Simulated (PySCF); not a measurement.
SMILES [Ga]([Cl])([CH2]C)[Br] (C2H5BrClGa) (PBE0/def2-SVP optimised geometry):

```
10

Ga    -0.222     0.874     0.000
Cl     1.930     0.874     0.000
Br    -1.173     2.956     0.000
C     -1.261    -0.787     0.000
C     -0.435    -2.067    -0.007
H     -1.930    -0.725    -0.876
H     -1.923    -0.730     0.881
H      0.220    -2.139     0.874
H      0.212    -2.134    -0.895
H     -1.086    -2.956    -0.007
```

Method: PBE0/def2-TZVP (PySCF).

**Question.** What are the frontier orbital energies and the dipole moment?

**Answer.** HOMO-2 -8.64 eV, HOMO-1 -8.56 eV, HOMO -8.22 eV, LUMO -1.28 eV, LUMO+1 -0.91 eV; dipole moment 2.94 D.

On the same geometry PBE/def2-TZVP (PySCF) gives HOMO-2 -7.34 eV, HOMO-1 -7.25 eV, HOMO -6.98 eV, LUMO -2.05 eV, LUMO+1 -1.81 eV; dipole moment 2.89 D.

Meta-Löwdin charges at PBE0/def2-TZVP: Ga1 0.66, Cl2 -0.29, Br3 -0.25, C4 -0.41, C5 -0.33, H6 0.14, H7 0.14, H8 0.12, H9 0.12, H10 0.12.
